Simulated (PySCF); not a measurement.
Compound: C8H5F3.
Bonds: C1–C2 (double), C2–C3, C3–C4 (double), C4–C5, C5–C6, C6–F7, C6–C8 (double), C8–F9, C8–F10, C5–C11 (double), C2–C11. Hydrogens: H12, H13 on C1; H14 on C3; H15 on C4; H16 on C11.

Computed by this run: PySCF 2.14.0, PBE0-D3(BJ)/def2-SVP geometry optimisation, gas phase; density fitting, grid level 1; the optimiser is geomeTRIC in internal coordinates, started from a GFN2-xTB structure with every atom displaced at random (about 0.01 Å).

Geometry at step 3:
```
atom  x, y, z in Å
C1     -2.9813   -0.5461    0.2235
C2     -1.7077   -0.1561    0.0358
C3     -1.2588    1.0435   -0.6867
C4      0.0886    1.0698   -0.6448
C5      0.5770   -0.1097    0.1001
C6      1.9439   -0.4635    0.3924
F7      2.1120   -1.5663    1.1324
C8      3.0613    0.1553   -0.0219
F9      3.0875    1.2347   -0.7679
F10     4.2628   -0.2470    0.2940
C11    -0.5020   -0.8428    0.5001
H12    -3.2158   -1.4589    0.7715
H13    -3.8165    0.0522   -0.1451
H14    -1.9169    1.7697   -1.1592
H15     0.7274    1.8269   -1.0794
H16    -0.4805   -1.7656    1.0713
```

Q: Give the atomic forces at this geometry.

A: 
| atom | Fx (eV/Å) | Fy (eV/Å) | Fz (eV/Å) |
| --- | --- | --- | --- |
| C1 | 0.012 | 0.062 | 0.068 |
| C2 | 0.029 | -0.050 | -0.077 |
| C3 | -0.045 | -0.164 | 0.165 |
| C4 | 0.164 | -0.058 | 0.030 |
| C5 | -0.150 | 0.040 | -0.004 |
| C6 | -0.066 | -0.066 | -0.111 |
| F7 | 0.043 | 0.093 | -0.028 |
| C8 | 0.104 | 0.072 | 0.041 |
| F9 | -0.091 | -0.082 | 0.066 |
| F10 | 0.007 | 0.001 | -0.010 |
| C11 | -0.057 | 0.130 | -0.048 |
| H12 | -0.039 | -0.092 | 0.048 |
| H13 | -0.042 | -0.002 | -0.064 |
| H14 | -0.030 | 0.028 | -0.020 |
| H15 | 0.178 | 0.177 | -0.112 |
| H16 | -0.016 | -0.088 | 0.055 |

The largest, 0.27 eV/Å, acts on H15; the rms over all components is 0.083 eV/Å. The forces sum to zero within rounding, as they must for an isolated molecule in no field.

Q: Give the force on H15 in Eh/bohr and in nN.

A: 0.275 eV/Å ÷ 51.422 = 0.00535 Eh/bohr, and 0.275 eV/Å × 1.602 = 0.44 nN.

Q: How far is this geometry from the end of the optimisation?

A: 0.008 eV above it, and 0.042 Å rms away after alignment. The bonds farthest from their final lengths, with half the difference of the two atoms' forces along the bond (positive lengthens):

| bond | now (Å) | final (Å) | force along bond (eV/Å) |
| --- | --- | --- | --- |
| C4–H15 | 1.082 | 1.088 | +0.11 |
| C3=C4 | 1.348 | 1.351 | +0.10 |
| C1–H12 | 1.090 | 1.093 | +0.07 |
| C11–H16 | 1.086 | 1.088 | +0.12 |
| C2–C11 | 1.463 | 1.461 | -0.07 |
| C6–F7 | 1.339 | 1.337 | -0.04 |

The angle farthest from its final value is C3–C4–C5, 109.3° against 108.6°.

What follows is the cost of the whole optimisation. On one thread of an Arm Neoverse N1, shared host with 64 logical CPUs at a one-minute load of 62, this took 6.2 min and 0.74 GiB of memory at its peak.
